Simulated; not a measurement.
The numbers below are computed, except where a source is named.
Q: Excited configurations of Cf III: one electron is placed in a higher orbital outside [Rn] 5f9. The ground configuration is [Rn] 5f10. Code: a radial shooting solver on a logarithmic mesh with Libxc functionals. Model: Dirac Kohn-Sham, PBE, spin-unpolarised, spherical densities, finite nucleus; open shells are shared between the two j in proportion to 2j + 1; Fermi nuclear charge, rms radius 5.84 fm (estimated from 0.836 A^(1/3) + 0.57 fm). Excitation = E - E(ground); binding = E(ion) - E, where the ion is the core of charge +3; n* = 3/sqrt(2 binding) in atomic units, and the quantum defect is n - n*. Eigenvalue and <r> are those of j = l + 1/2.

| outer orbital | excitation (eV) | binding (eV) | n* | quantum defect | eigenvalue (eV) | <r> (bohr) |
|---|---|---|---|---|---|---|
| 6f | 17.365 | 7.839 | 3.952 | 2.048 | -6.205 | 5.857 |
| 7s | 4.736 | 20.468 | 2.446 | 4.554 | -17.095 | 3.193 |
| 7p | 10.439 | 14.765 | 2.880 | 4.120 | -11.655 | 4.239 |
| 7d | 15.991 | 9.213 | 3.646 | 3.354 | -7.607 | 5.992 |
| 7f | 19.975 | 5.229 | 4.839 | 2.161 | -4.324 | 10.02 |

Estimate the row for 6d.

A: excitation (eV) 6.339; binding (eV) 18.865; n* 2.548; quantum defect 3.452; eigenvalue (eV) -14.222; <r> (bohr) 2.621. The Delta-SCF ionisation energy is 25.204 eV (NIST Atomic Spectra Database: 22.4 eV, semi-empirical). Self-interaction in the functional shifts the binding energies and quantum defects, so they are the method's values and not measured ones. Spin polarisation and multiplet splitting are left out, so open shells lie too high by an amount that depends on their filling. Sharing an open shell by 2j + 1 raises it above the true ground level by a part of the spin-orbit splitting, which enters the differences from NIST.

Beside tabulated values, note that spin-unpolarised runs miss the spin-polarisation part of the exchange energy of open shells.

Run times: 8 timed runs behind this needed 0.24 to 0.32 s of wall time each (median 0.29 s), on one thread (processor not recorded).
